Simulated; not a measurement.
Isolated molecules relaxed with PBE0-D4/def2-TZVP; ΔE leaves out vibrations. CCSD(T)/CBS adds triple-zeta CCSD(T) − MP2 to the extrapolated MP2 energy (def2 sets, frozen cores). Functionals use def2-TZVPP. For Br outer-core shells are correlated without core-valence functions, which leaves a few kJ/mol of doubt a bond. Scalar relativity is left out up to krypton. Each species was taken in one conformer, which may not be the lowest. Close contacts that the SMILES don't draw, and that count in the energies: Br···B 2.50 Å in `B[SiH](Cl)Br`.

Reaction (formal exchange of groups at a B–S bond): `BSBS` + `Cl[SiH2]Br` → `B[SiH](Cl)Br` + `SBS`

Q: Is it downhill or uphill in electronic energy at CCSD(T)/CBS, and by how much? (Best estimate.)

A: Computed: Uphill: ΔE = +99.7 kJ/mol.

Q: What do these levels give: PBE0-D4, ωB97X-V, r2SCAN0, LC-ωPBE, CCSD/def2-TZVPP, HF/def2-QZVPP? (Estimate.)

A: the program gave: PBE0-D4 87.0, ωB97X-V 98.2, r2SCAN0 94.6, LC-ωPBE 95.3, CCSD/def2-TZVPP 101.8, HF/def2-QZVPP 128.4 kJ/mol.

Largest T1 diagnostic among the species: 0.015.

From BLYP to BHLYP (50 % exact exchange), in def2-TZVPP and without D4, ΔE moves by +16.1 kJ/mol. Leaving LDA and LC-ωPBE aside and taking each functional with its dispersion term where it has one, the values, not all of them listed here, spread over 27.5 kJ/mol, from PBE-D4 to BHLYP-D4. LDA lies −8.1 kJ/mol from PBE without D4.

Wall-clock times of runs on species here (5 to 8 atoms): PBE0-D4/def2-TZVPP single point (4 runs), 2.1 to 3.7 s each; PBE0-D4/def2-TZVP vibrational analysis (4 runs), 38 s to 2.4 min each. They ran on 2 threads of Arm Neoverse V2 or Intel Xeon Platinum 8124M (where recorded). Some hosts were shared, so the times are rough. The program was a development build.
